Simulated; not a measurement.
Reactions of C2H6F2GeO2 (`C[O][Ge]([F])([F])[O]C`).

Computed with an electronic-structure code on PBE0-D4/def2-TZVP structures; ΔE is electronic, products minus reactants. CCSD(T)/CBS is the MP2 limit (def2-TZVPP, def2-QZVPP) plus CCSD(T) − MP2 in def2-TZVPP, frozen cores. This one scheme is used for every species, atoms too. Open shells (•) are unrestricted, without spin–orbit coupling. Spin–orbit coupling would lower the free atoms: a little for C, F, O; clearly for Ge. For Ge outer-core shells are correlated without core-valence functions, so the limit isn't a true one: a few kJ/mol of doubt a bond, and 10 to 20 or more in all where bonds break to atoms. Scalar relativity is left out up to krypton. One conformer a species, not always the lowest.

**Question.** Order these by ΔE at CCSD(T)/CBS, lowest first. (Estimate.)
A. `C[O][Ge]([F])([F])[O]C` → 2 C• + 2 F• + Ge• + 6 H• + 2 O•
B. `C[O][Ge]([F])([F])[O]C` → `C[O][GeH]([F])[F]` + `C=O`
C. `C[O][Ge]([F])([F])[O]C` + `C#C` → `C#[C][Ge]([F])([F])[O]C` + CH₃OH
D. `C[O][Ge]([F])([F])[O]C` + `C#C[SiH2]P` → `C#[C][Ge]([F])([F])[O]C` + `CO[SiH2]P`
E. `C[O][Ge]([F])([F])[O]C` + H–F → `C[O][Ge]([F])([F])[F]` + CH₃OH
F. `C[O][Ge]([F])([F])[O]C` → F₂ + `C[O][Ge][O]C`
G. `C[O][Ge]([F])([F])[O]C` + `C=CC` → `C=C[CH2][Ge]([F])([O]C)[O]C` + H–F
H. `C[O][Ge]([F])([F])[O]C` + H₂ → `C[O][GeH]([F])[O]C` + H–F

**Answer.** D (-0.35 eV), E (-0.14 eV), C (+0.20 eV), H (+0.38 eV), G (+0.53 eV), B (+1.44 eV), F (+7.41 eV), A (+52.06 eV).

Largest T1 diagnostic: 0.015, for `C=O`.

Wall-clock times of runs on species here (2 to 20 atoms): PBE0-D4/def2-TZVPP single point (16 runs), 0.05 to 24 s each on 2 to 5 threads, plus one NVIDIA H100 GPU for 4 of the runs; PBE0-D4/def2-TZVP vibrational analysis (12 runs), 0.15 s to 3.4 min each on 2 to 4 threads, plus one NVIDIA H100 GPU for 2 of the runs. They ran on various AMD EPYC, Arm Neoverse and Intel Xeon processors (where recorded). Some hosts and some GPUs were shared with other jobs. The program was a development build.
